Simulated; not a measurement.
Task: The mean radii <r> (bohr) of the occupied orbitals of an atom or ion are listed with their occupations. Calculated with a radial shooting solver on a logarithmic mesh with Libxc functionals: Dirac Kohn-Sham, BLYP, spin-unpolarised, spherical densities, point nucleus.

orbital  occ.      <r>
1s1/2       2  0.01431
2s1/2       2  0.05879
2p1/2       2  0.04779
2p3/2       4  0.05731
3s1/2       2   0.1442
3p1/2       1   0.1345
3p3/2       2   0.1488

Name the element and its charge. Open shells, if any, are shared by 2j + 1.

Result: Z = 89, actinium, charge +74: Ac74+ in [Ne] 3s2 3p3. The 1s radius gives Z: for a bare nucleus <r> = (2 gamma + 1)/(2Z) with gamma = sqrt(1 - (Z/c)^2), 0.01416 bohr for Z = 89, and screening makes it slightly larger (0.01431 here). The occupations add up to 15, and the charge is Z minus that.

The calculation behind this took 0.08 s of wall time on one thread (processor not recorded).
